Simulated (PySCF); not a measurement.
At²⁺ (astatine, charge +2) across methods

[Xe] 4f14 5d10 6s2 6p3, high-spin 4S determinant. Computed with PySCF 2.14 in aug-cc-pVDZ-PP with ECP60MDF (5s4p3d, 32 functions), with a scalar-relativistic core potential.

```csv
method,E (hartree),mean ε 6s α (eV),mean ε 6s β (eV),mean ε 6p α (eV),Σ⟨r²⟩ (bohr²),⟨S²⟩
PBE,-261.4660,-37.971,-35.861,-24.062,47.97,3.751
PBE0,-261.4556,-40.247,-36.928,-25.404,47.92,3.751
LDA,-261.1054,-38.186,-36.410,-24.155,48.02,3.751
BLYP,-261.4142,-37.641,-35.923,-23.749,48.07,3.750
r2SCAN,-261.5662,-38.843,-35.801,-24.552,47.86,3.752
UHF,-260.41289,-45.966,-38.706,-28.613,48.36,3.753
M06-L,-261.5744,-37.778,-35.744,-23.594,47.98,3.750
r2SCANh,-261.5457,-39.658,-36.251,-25.033,47.86,3.752
wB97M-V,-261.3986,-42.851,-39.205,-27.600,48.00,3.751
```

Energies and moments cover only the electrons outside the core potential. Spin-orbit coupling, which splits the p, d and f shells strongly at this Z, is absent. Spin-orbit coupling is strong in this species (close to jj coupling), so the high-spin LS determinant is a model state, not a physical level.
